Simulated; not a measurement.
Relaxation of C2H11NSi2 (intended: SMILES NCC[SiH2][SiH3]; all coordinates scaled by 1.40). Method: PBE/def2-TZVP, restricted.

Input:
```yaml
crystal:
  periodic: [false, false, false]
  atoms:
    - { symbol: N, position_ang: [-2.6978, -0.3927, 1.4537] }
    - { symbol: C, position_ang: [-1.5927, 1.1756, 0.7463] }
    - { symbol: C, position_ang: [-0.8901, 0.783, -1.2398] }
    - { symbol: Si, position_ang: [0.7985, -1.2319, -1.3223] }
    - { symbol: Si, position_ang: [3.3942, -0.5374, 0.2796] }
    - { symbol: H, position_ang: [-3.0625, -0.0912, 2.839] }
    - { symbol: H, position_ang: [-3.95, -0.4495, 0.6963] }
    - { symbol: H, position_ang: [-2.4665, 2.4653, 0.7305] }
    - { symbol: H, position_ang: [-0.3839, 1.4328, 1.6923] }
    - { symbol: H, position_ang: [-2.0926, 0.4713, -2.1749] }
    - { symbol: H, position_ang: [-0.1646, 2.0451, -1.7848] }
    - { symbol: H, position_ang: [-0.0797, -2.9128, -0.5219] }
    - { symbol: H, position_ang: [1.3051, -1.6025, -3.2824] }
    - { symbol: H, position_ang: [4.7274, -2.0988, 0.1324] }
    - { symbol: H, position_ang: [4.2388, 1.1696, -0.5014] }
    - { symbol: H, position_ang: [2.9163, -0.226, 2.2574] }
basis:
  gaussian: { orbitals: def2-TZVP }
hamiltonian:
  xc: pbe
magnetization:
  spin_polarized: false
relax:
  f_tol: 0.004
  max_steps: 150
  escape_saddle: false
```

Output:

```
[...]
these checks for a lower state are left out or cut short: starts, cluster_reference, orbital_swaps, neighbouring_geometries, increment
integrals: 0.18 GiB planned
1503 factors; their error is unknown
mean field: 1.20 GiB planned
mean field -19486.95496848 eV, -716.1323863591 hartree, gradient 1.3e-5 eV, S^2 0.000000; 0 other end points of the search recorded, 0 dependent functions left out
the calculation of the forces begins
reference -19486.95502175 eV, -716.1323883169 hartree; 29, 29 occupied and 204, 204 virtual orbitals, 1503 factors
relax step  26: F+E_penalty+E_count = -19486.95496848 eV  Δ(F+E_penalty+E_count) = +5.029e-5 eV  max|allowed force component| = 1.959e-2 eV/Å  Δτ_max = 0.0153 Å  (31 SCF iters, rejected (line search))
these checks for a lower state are left out or cut short: starts, cluster_reference, orbital_swaps, neighbouring_geometries, increment
integrals: 0.18 GiB planned
1503 factors; their error is unknown
mean field: 1.20 GiB planned
mean field evaluation 192: about -19486.9970 eV, gradient 5.4e-1 eV
mean field -19486.95509512 eV, -716.1323910130 hartree, gradient 1.3e-5 eV, S^2 0.000000; 0 other end points of the search recorded, 0 dependent functions left out
the calculation of the forces begins
reference -19486.95514840 eV, -716.1323929709 hartree; 29, 29 occupied and 204, 204 virtual orbitals, 1503 factors
relax step  27: F+E_penalty+E_count = -19486.95509512 eV  Δ(F+E_penalty+E_count) = -7.635e-5 eV  max|allowed force component| = 4.440e-3 eV/Å  Δτ_max = 0.0077 Å  (32 SCF iters, accepted)
these checks for a lower state are left out or cut short: starts, cluster_reference, orbital_swaps, neighbouring_geometries, increment
integrals: 0.18 GiB planned
1503 factors; their error is unknown
mean field: 1.20 GiB planned
mean field -19486.95512062 eV, -716.1323919502 hartree, gradient 1.3e-5 eV, S^2 0.000000; 0 other end points of the search recorded, 0 dependent functions left out
the calculation of the forces begins
reference -19486.95517390 eV, -716.1323939083 hartree; 29, 29 occupied and 204, 204 virtual orbitals, 1503 factors
relax step  28: F+E_penalty+E_count = -19486.95512062 eV  Δ(F+E_penalty+E_count) = -2.550e-5 eV  max|allowed force component| = 4.410e-3 eV/Å  Δτ_max = 0.0091 Å  (32 SCF iters, accepted)
these checks for a lower state are left out or cut short: starts, cluster_reference, orbital_swaps, neighbouring_geometries, increment
integrals: 0.18 GiB planned
1503 factors; their error is unknown
mean field: 1.20 GiB planned
mean field -19486.95514201 eV, -716.1323927362 hartree, gradient 1.3e-5 eV, S^2 0.000000; 0 other end points of the search recorded, 0 dependent functions left out
the calculation of the forces begins
reference -19486.95519529 eV, -716.1323946944 hartree; 29, 29 occupied and 204, 204 virtual orbitals, 1503 factors
relax step  29: F+E_penalty+E_count = -19486.95514201 eV  Δ(F+E_penalty+E_count) = -2.139e-5 eV  max|allowed force component| = 8.788e-3 eV/Å  Δτ_max = 0.0131 Å  (31 SCF iters, accepted)
these checks for a lower state are left out or cut short: starts, cluster_reference, orbital_swaps, neighbouring_geometries, increment
integrals: 0.18 GiB planned
1503 factors; their error is unknown
mean field: 1.20 GiB planned
mean field -19486.95516400 eV, -716.1323935443 hartree, gradient 1.3e-5 eV, S^2 0.000000; 0 other end points of the search recorded, 0 dependent functions left out
the calculation of the forces begins
reference -19486.95521729 eV, -716.1323955027 hartree; 29, 29 occupied and 204, 204 virtual orbitals, 1503 factors
relax step  30: F+E_penalty+E_count = -19486.95516400 eV  Δ(F+E_penalty+E_count) = -2.199e-5 eV  max|allowed force component| = 1.135e-2 eV/Å  Δτ_max = 0.0155 Å  (31 SCF iters, accepted)
these checks for a lower state are left out or cut short: starts, cluster_reference, orbital_swaps, neighbouring_geometries, increment
integrals: 0.18 GiB planned
1503 factors; their error is unknown
mean field: 1.20 GiB planned
mean field evaluation 224: about -19486.9552 eV, gradient 7.5e-3 eV
mean field -19486.95518808 eV, -716.1323944292 hartree, gradient 1.3e-5 eV, S^2 0.000000; 0 other end points of the search recorded, 0 dependent functions left out
the calculation of the forces begins
reference -19486.95524137 eV, -716.1323963878 hartree; 29, 29 occupied and 204, 204 virtual orbitals, 1503 factors
relax step  31: F+E_penalty+E_count = -19486.95518808 eV  Δ(F+E_penalty+E_count) = -2.408e-5 eV  max|allowed force component| = 1.005e-2 eV/Å  Δτ_max = 0.0185 Å  (31 SCF iters, accepted)
these checks for a lower state are left out or cut short: starts, cluster_reference, orbital_swaps, neighbouring_geometries, increment
integrals: 0.18 GiB planned
1503 factors; their error is unknown
mean field: 1.20 GiB planned
mean field -19486.95520307 eV, -716.1323949803 hartree, gradient 1.3e-5 eV, S^2 0.000000; 0 other end points of the search recorded, 0 dependent functions left out
the calculation of the forces begins
reference -19486.95525637 eV, -716.1323969390 hartree; 29, 29 occupied and 204, 204 virtual orbitals, 1503 factors
relax step  32: F+E_penalty+E_count = -19486.95520307 eV  Δ(F+E_penalty+E_count) = -1.500e-5 eV  max|allowed force component| = 6.217e-3 eV/Å  Δτ_max = 0.0116 Å  (31 SCF iters, accepted)
these checks for a lower state are left out or cut short: starts, cluster_reference, orbital_swaps, neighbouring_geometries, increment
integrals: 0.18 GiB planned
1503 factors; their error is unknown
mean field: 1.20 GiB planned
mean field -19486.95520275 eV, -716.1323949682 hartree, gradient 1.3e-5 eV, S^2 0.000000; 0 other end points of the search recorded, 0 dependent functions left out
the calculation of the forces begins
reference -19486.95525604 eV, -716.1323969268 hartree; 29, 29 occupied and 204, 204 virtual orbitals, 1503 factors
relax step  33: F+E_penalty+E_count = -19486.95520275 eV  Δ(F+E_penalty+E_count) = +3.277e-7 eV  max|allowed force component| = 1.015e-2 eV/Å  Δτ_max = 0.0142 Å  (31 SCF iters, rejected (line search))
these checks for a lower state are left out or cut short: starts, cluster_reference, orbital_swaps, neighbouring_geometries, increment
integrals: 0.18 GiB planned
1503 factors; their error is unknown
mean field: 1.20 GiB planned
mean field -19486.95521534 eV, -716.1323954312 hartree, gradient 1.3e-5 eV, S^2 0.000000; 0 other end points of the search recorded, 0 dependent functions left out
the calculation of the forces begins
reference -19486.95526864 eV, -716.1323973898 hartree; 29, 29 occupied and 204, 204 virtual orbitals, 1503 factors
relax step  34: F+E_penalty+E_count = -19486.95521534 eV  Δ(F+E_penalty+E_count) = -1.227e-5 eV  max|allowed force component| = 3.405e-3 eV/Å  Δτ_max = 0.0070 Å  (32 SCF iters, accepted)
integrals: 0.18 GiB planned
1503 factors; their error is unknown
mean field: 1.20 GiB planned
mean field evaluation 256: about -19413.8696 eV, gradient 1.6e2 eV
mean field -19486.95521534 eV, -716.1323954312 hartree, gradient 1.3e-5 eV, S^2 0.000000; 1 other end points of the search recorded, 0 dependent functions left out
the calculation of the forces begins
reference -19486.95526864 eV, -716.1323973898 hartree; 29, 29 occupied and 204, 204 virtual orbitals, 1503 factors
Total energy: -19486.95526864 eV, -716.1323973898 hartree
Atom 0 at    -1.464102    -0.197172     1.203493 Å, force     0.001188     0.000717    -0.000222 eV/Å
Atom 1 at    -1.169745     0.997270     0.402441 Å, force    -0.000328    -0.000636    -0.000747 eV/Å
Atom 2 at    -0.797851     0.585040    -1.023142 Å, force     0.000295     0.000029     0.000283 eV/Å
Atom 3 at     0.475561    -0.832307    -1.067944 Å, force    -0.000115    -0.000246     0.000238 eV/Å
Atom 4 at     2.274981    -0.515817     0.412238 Å, force     0.003405     0.000962     0.002247 eV/Å
Atom 5 at    -1.613497     0.045521     2.184333 Å, force    -0.000545    -0.000127    -0.000285 eV/Å
Atom 6 at    -2.322153    -0.645929     0.874348 Å, force    -0.000293    -0.000003     0.000314 eV/Å
Atom 7 at    -1.993214     1.740287     0.381603 Å, force    -0.000027    -0.000109     0.000163 eV/Å
Atom 8 at    -0.307301     1.499152     0.871127 Å, force     0.000122    -0.000035     0.000140 eV/Å
Atom 9 at    -1.694325     0.251302    -1.574585 Å, force    -0.000014     0.000081    -0.000001 eV/Å
Atom 10 at    -0.398220     1.446184    -1.581425 Å, force    -0.000027     0.000085     0.000123 eV/Å
Atom 11 at    -0.150518    -2.171562    -0.833128 Å, force    -0.000059     0.000016    -0.000061 eV/Å
Atom 12 at     1.055161    -0.878084    -2.455365 Å, force    -0.000204     0.000017    -0.000081 eV/Å
Atom 13 at     3.285210    -1.608280     0.232289 Å, force    -0.002335     0.002117     0.000046 eV/Å
Atom 14 at     2.964820     0.785803     0.124947 Å, force    -0.001611    -0.002647     0.000423 eV/Å
Atom 15 at     1.855093    -0.501506     1.848770 Å, force     0.000549    -0.000220    -0.002580 eV/Å
Dipole moment:    -0.471170     0.250617     0.121692 e Å
```

Vibrations at the relaxed geometry, end of the output:

```
Atom 9 at    -1.694325     0.251302    -1.574585 Å, force    -0.000001     0.000078    -0.000019 eV/Å
Atom 10 at    -0.398220     1.446184    -1.581425 Å, force     0.000044     0.000096     0.000274 eV/Å
Atom 11 at    -0.150518    -2.171562    -0.833128 Å, force    -0.000078     0.000032    -0.000090 eV/Å
Atom 12 at     1.055161    -0.878084    -2.455365 Å, force    -0.000194     0.000011    -0.000081 eV/Å
Atom 13 at     3.285210    -1.608280     0.232289 Å, force    -0.002320     0.002150     0.000057 eV/Å
Atom 14 at     2.964820     0.785803     0.124947 Å, force    -0.001673    -0.002679     0.000420 eV/Å
Atom 15 at     1.855093    -0.501506     1.848770 Å, force     0.000577    -0.000160    -0.002570 eV/Å
Dipole moment:    -0.471166     0.250610     0.121692 e Å
Vibrations: 56.40 70.68 101.06 125.42 230.52 268.29 355.59 398.82 431.30 490.15 536.30 619.56 643.73 748.51 776.70 819.64 847.68 904.15 906.21 910.34 918.42 952.92 1031.71 1078.65 1161.25 1243.25 1280.13 1359.71 1397.83 1460.12 1604.46 2116.70 2138.07 2148.05 2156.28 2163.78 2878.86 2956.56 2976.72 3015.50 3400.09 3483.68 cm⁻¹, zero-point energy 3.295735 eV
```

Outcome: the intended bonds are there; minimum. Another start of this set ends 4.93 kcal/mol lower at this level ([SiH3]CCN[SiH3]; C1). Bonds are judged by distance (1.2 times the sum of covalent radii, 1.32 for bridging hydrogen, 1.5 where pieces are held stiffly; atoms across a flat four-ring of two O, N, S or halogen bridges, and doubly bridged s-block atoms, are not joined).
